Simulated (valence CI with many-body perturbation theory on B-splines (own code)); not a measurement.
E1 line list for Cn31+

Computed by relativistic CI+MBPT: three valence electrons over a frozen Dirac-Fock core [Xe] 4f14 5d10, a basis of 8 s, 8 p, 9 d, 9 f, 6 g, 3 h, 2 i functions for each j, with the one-electron correlation potential Σ1, the two-electron term Σ2, the three-electron term Σ3, Breit, model QED; selected CI, second order for the rest (own B-spline code, finite nucleus).

The last digits are not significant, and no measured levels were compared; by estimate large intervals hold to a few tenths of a per cent, small ones and those within an open d or f shell to about a per cent. Core correlation moves these levels by up to 11000 cm⁻¹, and in measured spectra 5 to 20 % of such shifts remained as error; rates that hang on mixing are uncertain with them. The start configuration was taken from a lighter ion of the sequence.

Lines 101 to 150 of 188 in falling wavelength, among levels below 299350 cm⁻¹, chosen from the strongest by gf and those to the six lowest levels. Wavelengths and rates use the calculated energies. Electric multipoles are in the length gauge, E1 and E2 with the static RPA response of the core. Weak lines are less certain than strong ones. Lines between different terms over intervals too small for the method are left out, as are lines whose strength nearly cancels. Where a level lies close to another of its J and parity, the split of strength between their lines is uncertain. The highest levels of a list are the least certain.

Levels are named by their leading jj configuration (3d3/2^4 stands for four electrons in 3d with j = 3/2), which in mixed levels can hold well under half, so a name can repeat and another be missing. Letters in brackets count levels of one name in rising energy.

| λ vac (nm) | Upper | Lower | A (s⁻¹) | S (a.u.) |
| --- | --- | --- | --- | --- |
| 83.35 | (5f5/2 5f7/2 6s) J=3/2 [a] | (5f5/2^2 5f7/2) J=3/2 [b] | 7.00e+04 | 8.01e-05 |
| 83.22 | (5f5/2 5f7/2 6s) J=3/2 [a] | (5f5/2^2 5f7/2) J=1/2 | 1.28e+04 | 1.46e-05 |
| 82.98 | (5f5/2 5f7/2 6s) J=5/2 [b] | (5f5/2^2 5f7/2) J=5/2 [b] | 9.78e+04 | 1.66e-04 |
| 82.98 | (5f5/2 5f7/2 6s) J=3/2 [a] | (5f5/2^2 5f7/2) J=5/2 [b] | 1.71e+05 | 1.92e-04 |
| 82.97 | (5f5/2 5f7/2 6s) J=9/2 [a] | (5f5/2^2 5f7/2) J=9/2 [a] | 1.53e+01 | 4.32e-08 |
| 82.84 | (5f5/2 5f7/2 6s) J=5/2 [a] | (5f5/2^2 5f7/2) J=7/2 [a] | 1.80e+05 | 3.04e-04 |
| 82.56 | (5f5/2^2 6s) J=5/2 | (5f5/2^3) J=3/2 | 3.72e+05 | 6.20e-04 |
| 81.85 | (5f5/2 5f7/2 6s) J=11/2 [b] | (5f5/2^2 5f7/2) J=11/2 [b] | 2.36e+05 | 7.65e-04 |
| 81.63 | (5f7/2^2 6s) J=9/2 | (5f5/2 5f7/2^2) J=7/2 [a] | 8.44e+03 | 2.26e-05 |
| 81.57 | (5f5/2 5f7/2 6s) J=5/2 [a] | (5f5/2^2 5f7/2) J=3/2 [a] | 3.02e+04 | 4.85e-05 |
| 81.20 | (5f5/2 5f7/2 6s) J=5/2 [a] | (5f5/2^2 5f7/2) J=5/2 [a] | 2.69e+04 | 4.26e-05 |
| 81.12 | (5f5/2 5f7/2 6s) J=7/2 [a] | (5f5/2^2 5f7/2) J=9/2 [a] | 2.30e+04 | 4.84e-05 |
| 80.97 | (5f5/2^2 6s) J=7/2 | (5f5/2^3) J=9/2 | 1.34e+04 | 2.80e-05 |
| 80.48 | (5f5/2 5f7/2 6s) J=13/2 | (5f5/2^2 5f7/2) J=15/2 | 2.10e+04 | 7.55e-05 |
| 80.22 | (5f7/2^2 6s) J=9/2 | (5f5/2 5f7/2^2) J=9/2 [a] | 9.75e+04 | 2.48e-04 |
| 80.09 | (5f5/2 5f7/2 6s) J=7/2 [b] | (5f5/2^2 5f7/2) J=7/2 [a] | 2.59e+04 | 5.26e-05 |
| 79.54 | (5f7/2^3) J=5/2 | (5f5/2^2 6s) J=5/2 | 1.03e+04 | 1.53e-05 |
| 78.56 | (5f5/2 5f7/2 6s) J=7/2 [b] | (5f5/2^2 5f7/2) J=5/2 [a] | 4.42e+04 | 8.47e-05 |
| 78.30 | (5f7/2^2 6s) J=7/2 | (5f5/2 5f7/2^2) J=7/2 [b] | 7.09e+03 | 1.34e-05 |
| 76.77 | (5f7/2^2 6s) J=11/2 | (5f5/2 5f7/2^2) J=11/2 [a] | 1.18e+05 | 3.17e-04 |
| 76.13 | (5f5/2 5f7/2 6s) J=9/2 [b] | (5f5/2^2 5f7/2) J=9/2 [a] | 7.09e+04 | 1.54e-04 |
| 75.76 | (5f5/2 5f7/2 6s) J=3/2 [b] | (5f5/2^2 5f7/2) J=3/2 [b] | 9.18e+04 | 7.88e-05 |
| 75.45 | (5f5/2 5f7/2 6s) J=3/2 [b] | (5f5/2^2 5f7/2) J=5/2 [b] | 1.56e+05 | 1.32e-04 |
| 75.41 | (5f5/2 5f7/2 6s) J=11/2 [a] | (5f5/2^2 5f7/2) J=11/2 [a] | 2.30e+04 | 5.83e-05 |
| 75.09 | (5f5/2^2 6s) J=9/2 | (5f5/2^3) J=9/2 | 5.38e+04 | 1.13e-04 |
| 73.84 | (5f5/2 5f7/2 6s) J=9/2 [a] | (5f5/2^2 5f7/2) J=11/2 [a] | 3.67e+04 | 7.30e-05 |
| 73.63 | (5f7/2^2 6s) J=7/2 | (5f5/2 5f7/2^2) J=9/2 [a] | 1.79e+05 | 2.82e-04 |
| 73.32 | (5f5/2 5f7/2 6s) J=7/2 [b] | (5f5/2^2 5f7/2) J=9/2 [a] | 1.67e+05 | 2.60e-04 |
| 72.75 | (5f7/2^2 6s) J=13/2 | (5f5/2 5f7/2^2) J=13/2 [a] | 5.87e+04 | 1.56e-04 |
| 72.46 | (5f5/2 5f7/2 6s) J=13/2 | (5f5/2^2 5f7/2) J=13/2 | 5.45e+04 | 1.43e-04 |
| 71.45 | (5f5/2 5f7/2 6s) J=5/2 [b] | (5f5/2^2 5f7/2) J=7/2 [a] | 8.80e+04 | 9.51e-05 |
| 70.71 | (5f5/2 5f7/2 6s) J=1/2 | (5f5/2^2 5f7/2) J=3/2 [b] | 7.17e+05 | 2.50e-04 |
| 70.61 | (5f5/2 5f7/2 6s) J=1/2 | (5f5/2^2 5f7/2) J=1/2 | 1.64e+05 | 5.71e-05 |
| 70.51 | (5f5/2 5f7/2 6s) J=5/2 [b] | (5f5/2^2 5f7/2) J=3/2 [a] | 3.15e+05 | 3.27e-04 |
| 70.23 | (5f5/2 5f7/2 6s) J=5/2 [b] | (5f5/2^2 5f7/2) J=5/2 [a] | 9.39e+03 | 9.63e-06 |
| 70.23 | (5f5/2 5f7/2 6s) J=3/2 [a] | (5f5/2^2 5f7/2) J=5/2 [a] | 5.40e+03 | 3.69e-06 |
| 69.41 | (5f5/2 6s^2) J=5/2 | (5f5/2^2 6s) J=5/2 | 1.09e+05 | 1.08e-04 |
| 68.51 | (5f5/2 5f7/2 6s) J=11/2 [b] | (5f5/2^2 5f7/2) J=13/2 | 1.24e+05 | 2.37e-04 |
| 68.37 | (5f5/2 5f7/2 6s) J=9/2 [b] | (5f5/2^2 5f7/2) J=11/2 [a] | 2.06e+03 | 3.26e-06 |
| 67.08 | (5f7/2^2 6s) J=11/2 | (5f5/2 5f7/2^2) J=13/2 [a] | 2.00e+05 | 3.57e-04 |
| 66.12 | (5f5/2 6s^2) J=5/2 | (5f5/2^2 6s) J=3/2 | 1.07e+05 | 9.16e-05 |
| 65.00 | (5f5/2 5f7/2 6s) J=3/2 [b] | (5f5/2^2 5f7/2) J=3/2 [a] | 6.10e+05 | 3.31e-04 |
| 64.76 | (5f5/2 5f7/2 6s) J=3/2 [b] | (5f5/2^2 5f7/2) J=5/2 [a] | 2.38e+04 | 1.28e-05 |
| 64.65 | (5f7/2^3) J=7/2 | (5f5/2^2 6s) J=9/2 | 1.41e+04 | 1.51e-05 |
| 64.26 | (5f5/2 5f7/2 6s) J=11/2 [b] | (5f5/2^2 5f7/2) J=9/2 [a] | 9.01e+03 | 1.42e-05 |
| 63.78 | (5f7/2^2 6s) J=9/2 | (5f5/2^2 5f7/2) J=9/2 [b] | 1.55e+04 | 1.98e-05 |
| 63.72 | (5f5/2 5f7/2 6s) J=7/2 [a] | (5f5/2^3) J=5/2 | 3.79e+01 | 3.87e-08 |
| 61.68 | (5f5/2^2 6s) J=1/2 | (5f5/2^3) J=3/2 | 5.39e+04 | 1.25e-05 |
| 61.51 | (5f5/2 5f7/2 6s) J=13/2 | (5f5/2^2 5f7/2) J=11/2 [a] | 1.31e+04 | 2.10e-05 |
| 61.24 | (5f5/2 5f7/2 6s) J=1/2 | (5f5/2^2 5f7/2) J=3/2 [a] | 3.66e+05 | 8.31e-05 |

Timing: the run behind this took 2.4 min on one thread of Arm Neoverse V2. The host was shared, so the time is rough.
